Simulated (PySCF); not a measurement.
Isomers of C4H5F3, one conformer each. Computed, not measured: core-valence-separated Tamm–Dancoff BHandHLYP/aug-pcX-1 (pcseg-1 on H) in PySCF, non-relativistic, gas phase, PBE0-D3(BJ)/def2-SVP geometry. BHandHLYP without relativity tends to put these K edges a few eV too low, so spacings mean more than positions.

P. `C=CCC(F)(F)F`
Q. `C[C@]1(F)CC1(F)F`

Main lines, eV (oscillator strength):
1. C K: 285.8 (0.009), 286.2 (0.018), 286.4 (0.017), 286.5 (0.029), 286.6 (0.033); F K: 685.5 (0.033), 686.4 (0.029), 686.6 (0.030), 687.0 (0.005), 687.5 (0.008)
2. C K: 282.5 (0.060), 282.8 (0.063), 285.9 (0.010), 286.0 (0.008), 286.3 (0.020); F K: 687.3 (0.020), 687.4 (0.021), 687.4 (0.023), 687.7 (0.012), 687.9 (0.003)
Listed: the first five lines at most of each edge with a tenth or more of its strongest line's intensity; roots within 0.03 eV on the same or equivalent atoms are summed. Only the lowest roots were sought, and the top ones are left out.

**Question.** Which spectrum belongs to which isomer?

**Answer.** 1 = Q, 2 = P.
- P: first C line listed at 282.5 eV, hole on the terminal =CH2 carbon (1s→π*); first F line listed at 687.3 eV, hole on the fluorine of a CF3 group.
- Q: first C line listed at 285.8 eV, hole on the methyl carbon; first F line listed at 685.5 eV, hole on the alkyl fluorine.

**Question.** What are the ground-state energies of the isomers at BHandHLYP/aug-pcX-1 (pcseg-1 on H), relative to the lowest?

**Answer.** P 0.0, Q 108.8 kJ/mol (electronic energies on these geometries, no dispersion or zero-point terms).

Of two timed runs behind this (inputs of 12 atoms), the shorter took 15 s of wall time and the longer 22 s, on one thread of AMD EPYC 9R14 or Arm Neoverse V2. The hosts were shared with other jobs, which can slow a run.
